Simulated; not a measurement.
Basis sets compared for Mg(vinyl)2 (C₄H₆Mg). The state is a singlet with charge 0. Geometry PBE0-D4/def2-SVP. The program on 4 threads of AMD EPYC 7R43 on a shared host; times are rough, and most runs start from earlier orbitals.

```
atom    x (Å)    y (Å)    z (Å)
 Mg1   0.0516  -0.0842   0.0162
  C2   1.3854   1.0104   1.1826
  C3   2.4056   1.7037   0.6466
  H4   1.3235   1.0721   2.2815
  H5   2.5998   1.7406  -0.4353
  H6   3.1208   2.2842   1.2489
  C7  -1.2891  -1.1714  -1.1483
  C8  -2.4811  -1.5761  -0.6749
  H9  -1.0913  -1.4678  -2.1914
 H10  -2.8233  -1.3576   0.3472
 H11  -3.2018  -2.1539  -1.2731
```

Binding counts from free atoms (Mg singlet, C triplet, H doublet) in the same basis, without a counterpoise term.

```
           level  functions  energy (Eh)  HOMO (eV)  LUMO (eV)  binding per atom (eV)  wall time
        HF/6-31G         61    -354.4210      -9.43       1.86                   2.78     0.45 s
 PBE-D4/def2-SVP        104    -355.5106      -5.53      -1.36                   4.06      1.2 s
PBE0-D4/def2-SVP        104    -355.5492      -6.78      -0.56                   4.00      1.3 s
```

Problem. Estimate the rows for HF/def2-TZVP, PBE-D4/def2-TZVP, PBE0-D4/def2-TZVP (with forces).

Solution. 
```tsv
level	functions	energy (Eh)	HOMO (eV)	LUMO (eV)	binding per atom (eV)	wall time
HF/def2-TZVP	192	-354.5528	-9.59	1.37	2.91	1.5 s
PBE-D4/def2-TZVP	192	-355.7535	-5.56	-1.46	4.03	1.8 s
PBE0-D4/def2-TZVP (with forces)	192	-355.7886	-6.78	-0.63	3.96	3.5 s
```
